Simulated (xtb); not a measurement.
xtb input (GFN2-xTB):

```bash
xtb mol.xyz --gfn 2 --sp --chrg 1 --uhf 1
```
mol.xyz:
```
10

O      2.65607536    -0.88202575     0.07635405
C      1.32285425    -0.57983613     0.04520561
C      0.29087833    -1.57274331     0.08374857
C     -0.97161165    -1.07821855     0.04361136
Se    -0.97974125     0.78579565    -0.05167940
C      0.88865863     0.70630574    -0.02559565
H      2.76715103    -1.83695979     0.12643173
H      0.50545347    -2.63318871     0.14043471
H     -1.89269858    -1.63644623     0.06126243
H      1.49801646     1.59270197    -0.06368082
```

Output:

```
           -------------------------------------------------
          |                Calculation Setup                |
           -------------------------------------------------

           -------------------------------------------------
          |                 G F N 2 - x T B                 |
           -------------------------------------------------

        Reference                      10.1021/acs.jctc.8b01176
      * Hamiltonian:
        H0-scaling (s, p, d)           1.850000    2.230000    2.230000
        zeta-weighting                 0.500000
      * Dispersion:
        s8                             2.700000
        a1                             0.520000
        a2                             5.000000
        s9                             5.000000
      * Repulsion:
        kExp                           1.500000    1.000000
        rExp                           1.000000
      * Coulomb:
        alpha                          2.000000
        third order                    shell-resolved
        anisotropic                    true
        a3                             3.000000
        a5                             4.000000
        cn-shift                       1.200000
        cn-exp                         4.000000
        max-rad                        5.000000

          ...................................................
          :                      SETUP                      :
          :.................................................:
          :  # basis functions                  34          :
          :  # atomic orbitals                  33          :
          :  # shells                           17          :
          :  # electrons                        31          :
          :  max. iterations                   250          :
          :  Hamiltonian                  GFN2-xTB          :
          :  restarted?                      false          :
          :  GBSA solvation                  false          :
          :  PC potential                    false          :
          :  electronic temp.          300.0000000     K    :
          :  accuracy                    1.0000000          :
          :  -> integral cutoff          0.2500000E+02      :
          :  -> integral neglect         0.1000000E-07      :
          :  -> SCF convergence          0.1000000E-05 Eh   :
          :  -> wf. convergence          0.1000000E-03 e    :
          :  Broyden damping             0.4000000          :
          :  net charge                          1          :
          :  unpaired electrons                  1          :
          ...................................................

 iter      E             dE          RMSdq      gap      omega  full diag
   1    -17.4948497 -0.174948E+02  0.546E+00    3.17       0.0  T
   2    -17.4865599  0.828976E-02  0.447E+00    3.53       1.0  T
   3    -17.5173924 -0.308325E-01  0.304E+00    3.45       1.0  T
   4    -17.5301585 -0.127661E-01  0.702E-01    3.50       1.0  T
   5    -17.5313361 -0.117761E-02  0.299E-01    3.55       1.0  T
   6    -17.5315016 -0.165484E-03  0.157E-01    3.56       1.0  T
   7    -17.5315393 -0.377453E-04  0.759E-02    3.55       1.0  T
   8    -17.5315730 -0.336699E-04  0.207E-02    3.56       1.5  T
   9    -17.5315721  0.912391E-06  0.299E-02    3.56       1.1  T
  10    -17.5315740 -0.190652E-05  0.376E-03    3.56       8.4  T
  11    -17.5315740 -0.301984E-07  0.307E-03    3.56      10.3  T
  12    -17.5315740 -0.121784E-07  0.598E-04    3.56      52.8  T
  13    -17.5315740 -0.542858E-09  0.292E-04    3.56     108.2  T

   *** convergence criteria satisfied after 13 iterations ***

         #    Occupation            Energy/Eh            Energy/eV
      -------------------------------------------------------------
         1        2.0000           -0.9509715             -25.8773
       ...           ...                  ...                  ...
        10        2.0000           -0.6931593             -18.8618
        11        2.0000           -0.6693809             -18.2148
        12        2.0000           -0.6647596             -18.0890
        13        2.0000           -0.6623884             -18.0245
        14        2.0000           -0.6470297             -17.6066
        15        1.9998           -0.6056976             -16.4819
        16        1.0002           -0.5891580             -16.0318 (HOMO)
        17                         -0.4584970             -12.4763 (LUMO)
        18                         -0.4114979             -11.1974
        19                         -0.3767269             -10.2513
        20                         -0.3086848              -8.3997
        21                         -0.1225641              -3.3351
       ...                                ...                  ...
        33                          0.5803500              15.7921
      -------------------------------------------------------------
                  HL-Gap            0.1306609 Eh            3.5555 eV
             Fermi-level           -0.5606276 Eh          -15.2555 eV

 SCC (total)                   0 d,  0 h,  0 min,  0.007 sec
 SCC setup                      ...        0 min,  0.000 sec (  0.982%)
 Dispersion                     ...        0 min,  0.000 sec (  0.778%)
 classical contributions        ...        0 min,  0.000 sec (  0.178%)
 integral evaluation            ...        0 min,  0.001 sec ( 13.753%)
 iterations                     ...        0 min,  0.004 sec ( 61.188%)
 molecular gradient             ...        0 min,  0.001 sec ( 21.980%)
 printout                       ...        0 min,  0.000 sec (  1.014%)

         :::::::::::::::::::::::::::::::::::::::::::::::::::::
         ::                     SUMMARY                     ::
         :::::::::::::::::::::::::::::::::::::::::::::::::::::
         :: total energy             -17.324447495231 Eh    ::
         :: gradient norm              0.098856165685 Eh/a0 ::
         :: HOMO-LUMO gap              3.555464969831 eV    ::
         ::.................................................::
         :: SCC energy               -17.531569420274 Eh    ::
         :: -> isotropic ES            0.108846700396 Eh    ::
         :: -> anisotropic ES         -0.006705930261 Eh    ::
         :: -> anisotropic XC          0.006477458317 Eh    ::
         :: -> dispersion             -0.006972360686 Eh    ::
         :: repulsion energy           0.207121925043 Eh    ::
         :: add. restraining           0.000000000000 Eh    ::
         :: total charge               1.000000000000 e     ::
         :::::::::::::::::::::::::::::::::::::::::::::::::::::

           -------------------------------------------------
          |                Property Printout                |
           -------------------------------------------------

    * Orbital Energies and Occupations

         #    Occupation            Energy/Eh            Energy/eV
      -------------------------------------------------------------
         1        2.0000           -0.9509715             -25.8773
       ...           ...                  ...                  ...
         4        2.0000           -0.8391220             -22.8337
         5        2.0000           -0.7956361             -21.6504
         6        2.0000           -0.7916033             -21.5406
         7        2.0000           -0.7416054             -20.1801
         8        2.0000           -0.7408721             -20.1602
         9        2.0000           -0.7329292             -19.9440
        10        2.0000           -0.6931593             -18.8618
        11        2.0000           -0.6693809             -18.2148
        12        2.0000           -0.6647596             -18.0890
        13        2.0000           -0.6623884             -18.0245
        14        2.0000           -0.6470297             -17.6066
        15        1.9998           -0.6056976             -16.4819
        16        1.0002           -0.5891580             -16.0318 (HOMO)
        17                         -0.4584970             -12.4763 (LUMO)
        18                         -0.4114979             -11.1974
        19                         -0.3767269             -10.2513
        20                         -0.3086848              -8.3997
        21                         -0.1225641              -3.3351
        22                         -0.1092449              -2.9727
        23                         -0.1012893              -2.7562
        24                         -0.0736165              -2.0032
        25                         -0.0719333              -1.9574
        26                         -0.0445601              -1.2125
        27                          0.0260118               0.7078
       ...                                ...                  ...
        33                          0.5803500              15.7921
      -------------------------------------------------------------
                  HL-Gap            0.1306609 Eh            3.5555 eV
             Fermi-level           -0.5606276 Eh          -15.2555 eV

     #   Z          covCN         q      C6AA      α(0)
     1   8 O        1.659    -0.267    18.441     5.797
     2   6 C        3.022     0.193    23.879     8.016
     3   6 C        3.087    -0.048    29.087     8.841
     4   6 C        2.915    -0.049    29.225     8.865
     5  34 Se       2.303     0.491   219.994    25.845
     6   6 C        2.912    -0.079    29.978     8.978
     7   1 H        0.805     0.364     0.557     1.173
     8   1 H        0.925     0.115     1.654     2.011
     9   1 H        0.926     0.135     1.496     1.913
    10   1 H        0.926     0.146     1.421     1.864

 Mol. C6AA /au·bohr⁶  :       1990.305076
 Mol. C8AA /au·bohr⁸  :      74521.557760
 Mol. α(0) /au        :         73.301258

Wiberg/Mayer (AO) data.
largest (>0.10) Wiberg bond orders for each atom

 ---------------------------------------------------------------------------
     #   Z sym  total        # sym  WBO       # sym  WBO       # sym  WBO
 ---------------------------------------------------------------------------
     1   8 O    2.322 --     2 C    1.238     7 H    0.850     5 Se   0.123
     2   6 C    3.909 --     6 C    1.424     1 O    1.238     3 C    1.127
     3   6 C    3.979 --     4 C    1.773     2 C    1.127     8 H    0.948
     4   6 C    3.956 --     3 C    1.773     5 Se   1.100     9 H    0.947
     5  34 Se   2.840 --     6 C    1.412     4 C    1.100     1 O    0.123
     6   6 C    3.948 --     2 C    1.424     5 Se   1.412    10 H    0.944
     7   1 H    0.868 --     1 O    0.850
     8   1 H    0.987 --     3 C    0.948
     9   1 H    0.982 --     4 C    0.947
    10   1 H    0.979 --     6 C    0.944
 ---------------------------------------------------------------------------

Topologies differ in total number of bonds
Writing topology from bond orders to xtbtopo.mol

molecular dipole:
                 x           y           z       tot (Debye)
 q only:        0.103      -0.714       0.038
   full:        0.183      -1.085       0.058       2.802
molecular quadrupole (traceless):
                xx          xy          yy          xz          yz          zz
 q only:        3.863      -6.508       5.280       0.486      -0.816      -9.143
  q+dip:        3.557      -6.721       7.061       0.511      -0.985     -10.618
   full:        2.619      -6.868       6.137       0.485      -0.844      -8.756

           -------------------------------------------------
          | TOTAL ENERGY              -17.324447495231 Eh   |
          | GRADIENT NORM               0.098856165685 Eh/α |
          | HOMO-LUMO GAP               3.555464969831 eV   |
           -------------------------------------------------

------------------------------------------------------------------------
Note: The following floating-point exceptions are signalling: IEEE_UNDERFLOW_FLAG IEEE_DENORMAL
normal termination of xtb
------------------------------------------------------------------------
 total:
 SCF:
```
